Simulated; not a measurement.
Reactions of C$_{2}$H$_{4}$FGa (`C=[C](F)[GaH2]`).

Calculated with an electronic-structure code (gas phase, PBE0-D4/def2-TZVP geometries, no zero-point term in ΔE). CCSD(T)/CBS adds triple-zeta CCSD(T) − MP2 to the extrapolated MP2 energy (def2 sets, frozen cores). This one scheme is used for every species. DFT in def2-TZVPP. B3LYP here is the variant with VWN-RPA as its local correlation; programs differ in this. For Ga outer-core shells are correlated without core-valence functions, which leaves a few kJ/mol of doubt a bond. Scalar relativity is left out up to krypton. Each species was taken in one conformer, which may not be the lowest. Close contacts that the SMILES don't draw, and that count in the energies: Ga···S 2.53 Å in `S[PH][GaH2]`; O···Ga 2.13 Å in `B[CH]([GaH2])CO`.

```
                                                                 reaction  ωB97X-V (kcal/mol)  r2SCAN-D4 (kcal/mol)  B3LYP-D4 (kcal/mol)  PBE0-D4 (kcal/mol)  CCSD(T)/CBS(def2) (kcal/mol)
      `C=[C](F)[GaH2]` + `[SiH3][SiH3]` → `[SiH3][GaH2]` + `C=C(F)[SiH3]`                -1.9                  -2.0                 -2.5                -2.0                          -1.8
  `C=[C](F)[GaH2]` + `O[SiH2][SiH2]P` → `P[SiH2][GaH2]` + `C=C(F)[SiH2]O`                -4.8                  -5.2                 -5.3                -5.1                          -4.9
                     `C=[C](F)[GaH2]` + `OPS` → `S[PH][GaH2]` + `C=C(O)F`                -3.0                  -6.6                 -2.4                -7.4                          -2.6
                   `C=[C](F)[GaH2]` + `BCCO` → `B[CH]([GaH2])CO` + `C=CF`               -16.9                 -19.3                -16.9               -18.6                         -19.0
`C=[C](F)[GaH2]` + `F[SiH2]N[SiH3]` → `F[SiH2][N]([SiH3])[GaH2]` + `C=CF`               -15.1                 -15.6                -15.5               -15.3                         -16.4
                `C=[C](F)[GaH2]` + `CN1BC1` → `[GaH2][N]1BC1` + `C=C(C)F`               -26.0                 -26.8                -25.5               -25.4                         -26.4
                        `C=[C](F)[GaH2]` + CH₃NH₂ → `C=C(F)NC` + `[GaH3]`                 2.2                   1.5                  2.8                 1.6                           5.9
    `C=[C](F)[GaH2]` + `CO[SiH](S)Cl` → `S[SiH](Cl)[O][GaH2]` + `C=C(C)F`               -42.0                 -43.2                -42.0               -42.0                         -42.5
             `C=[C](F)[GaH2]` + `[OH][AlH2]` → `[AlH2][O][GaH2]` + `C=CF`               -20.7                 -20.7                -20.7               -19.4                         -19.9
                `C=[C](F)[GaH2]` + `O[SiH3]` → `C=C(F)O[SiH3]` + `[GaH3]`                 7.4                   7.3                  8.1                 7.6                          11.7
```

Largest T1 diagnostic: 0.015, for `[AlH2][O][GaH2]`.

Wall times of runs on species here (4 to 13 atoms): PBE0-D4/def2-TZVPP single point (27 runs), 0.7 to 13 s each on 2 to 4 threads, plus one NVIDIA H100 GPU for 2 of the runs; r2SCAN-D4/def2-TZVPP single point (27 runs), 1.3 to 13 s each on 2 to 4 threads, plus one NVIDIA H100 GPU for 2 of the runs; PBE0-D4/def2-TZVP relaxation (27 runs), 2.3 s to 3 min each on 2 to 4 threads, plus one NVIDIA H100 GPU for 4 of the runs; PBE0-D4/def2-TZVP vibrational analysis (22 runs), 14 s to 3.1 min each on 2 to 4 threads, plus one NVIDIA H100 GPU for 2 of the runs. They ran on various AMD EPYC, Arm Neoverse and Intel Xeon processors (where recorded). Some hosts and some GPUs were shared, and the program was a development build.
